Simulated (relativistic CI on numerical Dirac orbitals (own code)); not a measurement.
Forbidden lines of Cf26+

Method of calculation: Dirac-Coulomb-Breit CI, KLI orbitals optimised for each configuration, model QED (radiative potential, 1s self-energy scaled to tabulated hydrogen-like ionisation energies), unscaled Slater integrals (own radial code, finite nucleus).

CI space (outside the closed core [Kr] 4d10 4f14): 5s²5p⁶5d⁴, 5s²5p⁶5d³5f, 5s²5p⁵5d⁵, 5s²5p⁶5d³6s, 5s²5p⁶5d³5g, 5s5p⁶5d⁵, 5s²5p⁶5d³6p, 5s²5p⁶5d²5f6s, 5s5p⁶5d⁴5f, 5s²5p⁶5d²6s6p, 5s²5p⁶5d³6d, 5s²5p⁶5d²6s², 5s²5p⁶5d5f6s², 5s²5p⁶5d5g6s², 5s²5p⁶5d6s²6p, 5p⁶5d⁶, 5p⁵5d⁷. Double excitations out of closed p, d and f shells are left out; levels of such configurations are missing from the list, as are those of other unlisted configurations, and high levels can miss mixing partners.

| λ vac (Å) | Lower | Upper | Type | A (s⁻¹) | log gf |
| --- | --- | --- | --- | --- | --- |
| 589.00 | 5s²5p⁶5d⁴ ³F3 [5] | 5s²5p⁶5d⁴ ³F4 [17] | M1 | 1.28e+04 | -5.22 |
| 597.93 | 5s²5p⁶5d⁴ ⁵D2 [4] | 5s²5p⁶5d⁴ ³F2 [16] | M1 | 1.21e+04 | -5.49 |
| 618.67 | 5s²5p⁶5d⁴ ⁵D3 [9] | 5s²5p⁶5d⁴ ³F2 [25] | M1 | 1.95e+04 | -5.25 |
| 625.97 | 5s²5p⁶5d⁴ ³F3 [5] | 5s²5p⁶5d⁴ ³F2 [16] | M1 | 3.66e+04 | -4.97 |
| 657.73 | 5s²5p⁶5d⁴ ⁵D0 [6] | 5s²5p⁶5d⁴ ³D1 [22] | M1 | 4.15e+04 | -5.09 |
| 667.27 | 5s²5p⁶5d⁴ ⁵D2 [7] | 5s²5p⁶5d⁴ ³D1 [22] | M1 | 4.48e+04 | -5.05 |
| 674.01 | 5s²5p⁶5d⁴ ³H4 [8] | 5s²5p⁶5d⁴ ³G5 [23] | M1 | 7.34e+03 | -5.26 |
| 713.12 | 5s²5p⁶5d⁴ ⁵D2 [4] | 5s²5p⁶5d⁴ ³F2 [15] | M1 | 8.55e+03 | -5.49 |
| 716.08 | 5s²5p⁶5d⁴ ⁵D2 [7] | 5s²5p⁶5d⁴ ³F3 [21] | M1 | 5.08e+04 | -4.56 |
| 720.09 | 5s²5p⁶5d⁴ ³F4 [3] | 5s²5p⁶5d⁴ ³F3 [13] | M1 | 1.89e+04 | -4.99 |
| 724.96 | 5s²5p⁶5d⁴ ³H5 [10] | 5s²5p⁶5d⁴ ³H6 [24] | M1 | 2.06e+04 | -4.68 |
| 739.67 | 5s²5p⁶5d⁴ ³F3 [13] | 5s²5p⁶5d⁴ ³F2 [25] | M1 | 2.16e+04 | -5.05 |
| 741.06 | 5s²5p⁶5d⁴ ³H5 [10] | 5s²5p⁶5d⁴ ³G5 [23] | M1 | 1.21e+04 | -4.96 |
| 754.83 | 5s²5p⁶5d⁴ ⁵D1 [2] | 5s²5p⁶5d⁴ ⁵D2 [7] | M1 | 5.10e+04 | -4.66 |
| 757.56 | 5s²5p⁶5d⁴ ³H4 [8] | 5s²5p⁶5d⁴ ⁵D4 [20] | M1 | 5.56e+04 | -4.37 |
| 761.55 | 5s²5p⁶5d⁴ ⁵D3 [9] | 5s²5p⁶5d⁴ ³F3 [21] | M1 | 3.18e+04 | -4.71 |
| 764.24 | 5s²5p⁶5d⁴ ³F2 [15] | 5s²5p⁶5d⁴ ³F2 [25] | M1 | 1.79e+04 | -5.11 |
| 764.50 | 5s²5p⁶5d⁴ ³F3 [5] | 5s²5p⁶5d⁴ ³G4 [14] | M1 | 7.23e+03 | -5.24 |
| 767.43 | 5s²5p⁶5d⁴ ⁵D1 [2] | 5s²5p⁶5d⁴ ⁵D0 [6] | M1 | 8.98e+04 | -5.10 |
| 770.71 | 5s²5p⁶5d⁴ ¹I6 [12] | 5s²5p⁶5d⁴ ³H6 [24] | M1 | 1.70e+04 | -4.71 |
| 771.45 | 5s²5p⁶5d⁴ ⁵D3 [9] | 5s²5p⁶5d⁴ ⁵D4 [20] | M1 | 1.90e+04 | -4.82 |
| 785.33 | 5s²5p⁶5d⁴ ⁵D2 [4] | 5s²5p⁶5d⁴ ³P1 [11] | M1 | 3.58e+04 | -5.00 |
| 788.93 | 5s²5p⁶5d⁴ ¹I6 [12] | 5s²5p⁶5d⁴ ³G5 [23] | M1 | 8.43e+03 | -5.06 |
| 809.87 | 5s²5p⁶5d⁴ ³F4 [3] | 5s²5p⁶5d⁴ ³H5 [10] | M1 | 1.81e+04 | -4.71 |
| 853.74 | 5s²5p⁶5d⁴ ³G4 [14] | 5s²5p⁶5d⁴ ³G5 [23] | M1 | 1.59e+04 | -4.72 |
| 902.20 | 5s²5p⁶5d⁴ ³P0 [1] | 5s²5p⁶5d⁴ ⁵D1 [2] | M1 | 3.42e+04 | -4.90 |
| 908.64 | 5s²5p⁶5d⁴ ³F4 [3] | 5s²5p⁶5d⁴ ³H4 [8] | M1 | 3.12e+04 | -4.46 |
| 913.74 | 5s²5p⁶5d⁴ ⁵D2 [4] | 5s²5p⁶5d⁴ ⁵D3 [9] | M1 | 1.47e+04 | -4.89 |
| 980.90 | 5s²5p⁶5d⁴ ³F3 [5] | 5s²5p⁶5d⁴ ⁵D3 [9] | M1 | 2.01e+04 | -4.69 |
| 989.09 | 5s²5p⁶5d⁴ ⁵D2 [4] | 5s²5p⁶5d⁴ ⁵D2 [7] | M1 | 1.02e+04 | -5.12 |

Terms are leading LS components. Brackets give the number of a level in order of energy, since labels repeat. The list gives strong lines, with weight on those to low levels, among the lowest 200 of 2221 levels, so that lines to higher ones, which can be the strongest, are missing. Levels whose partners in the same complex of configurations lie outside the list can be far off, and so can their lines. Rates are taken at the computed energies, electric ones in the length gauge.

At this charge energies of transitions that change n are usually good to better than 1 %, and those within a shell (Δn = 0) to a few per cent. Terms inside the open d or f shell come out 10 to 20 % too wide with unscaled integrals.

Task: From the table, what is the radiative lifetime of 5s²5p⁶5d⁴ ³G5?

Result: The listed rates from this level add up to about 4.38e+04 s⁻¹, 99 % of its decay; with all channels τ = 2.27e-05 s.

LS names give the leading component of a level, which can be under half, so a name can repeat, a term be missing and a line seem to break the LS rules.

Cost: the run behind this took 2 s on one thread of Intel Xeon 6975P-C (Granite Rapids). The host was shared with other jobs.
